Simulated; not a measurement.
A nudged elastic band was laid between two geometries of BCl2H + H3P (8 atoms, charge 0, multiplicity 1).

Computed with an electronic-structure code, RKS B3LYP-D4/6-31G*.

```
movable images  : 7
climbing image  : yes
spring          : 5.0 eV/Å²
optimiser       : quadratic models (default)
start path      : through a guess of the saddle point
force threshold : 0.05 eV/Å
iteration limit : 60
end points      : relaxed
```

Image 0:

```xyz
8
Properties=species:S:1:pos:R:3
B -0.010 0.514 -0.120
H 0.037 0.823 1.023
Cl 1.477 0.304 -1.019
Cl -1.566 0.296 -0.891
P 0.141 -3.084 1.180
H -0.471 -2.780 -0.069
H 1.437 -2.696 0.736
H -0.147 -1.801 1.733
```

Image 8:

```xyz
8
Properties=species:S:1:pos:R:3
B 0.091 -0.825 -0.580
H -0.041 0.896 2.494
Cl 1.506 0.216 -0.715
Cl -1.454 -0.250 -1.200
P 0.182 -2.463 0.408
H -0.635 -3.260 -0.433
H 1.436 -2.925 -0.066
H -0.189 0.188 2.663
```

Problem. What changes between the two ends?

Solution. Bonds broken: B1–H2, P5–H8. Bonds formed: B1–P5, H2–H8. BCl2H + H3P becomes BCl2H2P + H2.

Problem. What energy profile does the band end with?

Solution. The run converged. The highest image is number 4 of 0 to 8, 161.6 kJ/mol above the first end and 151.4 kJ/mol above the last; the last end lies 10.2 kJ/mol above the first. A vibrational analysis at the climbing image gives one clearly imaginary mode, 1012i cm⁻¹: a first-order saddle point. The orbitals stay closed-shell, which can raise the energy where a bond breaks towards radicals; this wasn't checked here.

```json
{"image": "0", "path coordinate (Å)": "0.00", "energy (kJ/mol)": "0.0", "B1–H2 (Å)": "1.18", "P5–H8 (Å)": "1.43", "B1–P5 (Å)": "3.83"}
{"image": "1", "path coordinate (Å)": "0.55", "energy (kJ/mol)": "2.1", "B1–H2 (Å)": "1.18", "P5–H8 (Å)": "1.42", "B1–P5 (Å)": "3.54"}
{"image": "2", "path coordinate (Å)": "1.09", "energy (kJ/mol)": "17.8", "B1–H2 (Å)": "1.18", "P5–H8 (Å)": "1.43", "B1–P5 (Å)": "3.12"}
{"image": "3", "path coordinate (Å)": "1.64", "energy (kJ/mol)": "77.4", "B1–H2 (Å)": "1.19", "P5–H8 (Å)": "1.52", "B1–P5 (Å)": "2.59"}
{"image": "4", "path coordinate (Å)": "2.19", "energy (kJ/mol)": "161.6", "B1–H2 (Å)": "1.30", "P5–H8 (Å)": "1.86", "B1–P5 (Å)": "2.20"}
{"image": "5", "path coordinate (Å)": "2.91", "energy (kJ/mol)": "84.0", "B1–H2 (Å)": "1.94", "P5–H8 (Å)": "2.32", "B1–P5 (Å)": "1.96"}
{"image": "6", "path coordinate (Å)": "3.64", "energy (kJ/mol)": "30.1", "B1–H2 (Å)": "2.57", "P5–H8 (Å)": "2.76", "B1–P5 (Å)": "1.94"}
{"image": "7", "path coordinate (Å)": "4.36", "energy (kJ/mol)": "14.1", "B1–H2 (Å)": "3.00", "P5–H8 (Å)": "3.10", "B1–P5 (Å)": "1.92"}
{"image": "8", "path coordinate (Å)": "5.08", "energy (kJ/mol)": "10.2", "B1–H2 (Å)": "3.53", "P5–H8 (Å)": "3.50", "B1–P5 (Å)": "1.91"}
```

Problem. What is the geometry of the highest image?

Solution. 
```xyz
8
Properties=species:S:1:pos:R:3
B -0.012 -0.359 0.155
H 0.067 0.356 1.232
Cl 1.465 0.016 -0.803
Cl -1.664 -0.032 -0.511
P -0.059 -2.438 0.861
H -0.304 -2.696 -0.511
H 1.349 -2.606 0.759
H 0.056 -0.664 1.391
```

Problem. What are the harmonic wavenumbers there?

Solution. 1012i, 131, 171, 207, 294, 573, 661, 706, 729, 833, 910, 1073, 1129, 1174, 2171, 2263, 2427, 2450 cm⁻¹.

The band took 32 iterations and roughly 13 core-minutes.

The run took 6.6 min on 2 threads of Arm Neoverse V2 (shared host), peak memory 0.17 GiB.
